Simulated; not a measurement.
SnH2Me(vinyl) (C3H8Sn). Total charge 0; singlet. Geometry r2SCAN-D4/def2-SVP, basis def2-TZVP.

| run | HOMO (eV) | LUMO (eV) |
| --- | --- | --- |
| A | -6.77 | -1.07 |
| B | -7.19 | -0.71 |
| C | -6.73 | -1.52 |
| D | -6.56 | -1.29 |
| E | -7.67 | -0.31 |

In the def2 sets Sn takes a core potential; there is no spin–orbit coupling.

The runs used LDA (SPW92), PBE, PBE0, r2SCAN, r2SCANh. Estimate which is which.

A r2SCAN (0 % exact exchange); B r2SCANh (10 % exact exchange); C LDA (SPW92) (0 % exact exchange); D PBE (0 % exact exchange); E PBE0 (25 % exact exchange). Exact exchange lowers occupied and raises empty levels; among semilocal functionals meta-GGAs tend to open the gap a little, and such runs are hard to tell apart. The gap grows from 5.21 eV (LDA (SPW92)) to 7.36 eV (PBE0).

Time and hardware: 5 timed runs behind this (inputs of 12 atoms) took 1.1 to 3.6 s of wall time each (median 2.5 s), on 2 threads of AMD EPYC 9R14. The hosts were shared with other jobs. The program was a development build.
